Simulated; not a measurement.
C₂H₅BiF₂, SMILES C[CH2][Bi]([F])[F].

Coordinates come from a PBE0-D3(BJ)/def2-SVP optimisation. The structure was generated by enumeration; whether it is a known compound was not checked. The def2 effective core potentials stand for the cores of Bi; spin–orbit coupling is left out. One conformer was computed; it need not be the lowest.

Two levels are set side by side: PBE/def2-SVPD and PBE0/def2-SVPD. Energy differences of separate SCF runs at the same geometry; the states with an electron removed or added have multiplicity 2 and 2. Differences are taken from unrounded values.

```
quantity                           PBE0
---------------------------------  ----
vertical ionisation energy (eV)    9.58
vertical singlet–triplet gap (eV)  4.22
```

What does PBE give, and how far is it from PBE0? (The exact figures need the calculation; the answer reports its results.)


```tsv
quantity	PBE	PBE minus PBE0
vertical ionisation energy (eV)	9.34	-0.24
vertical singlet–triplet gap (eV)	4.10	-0.12
```
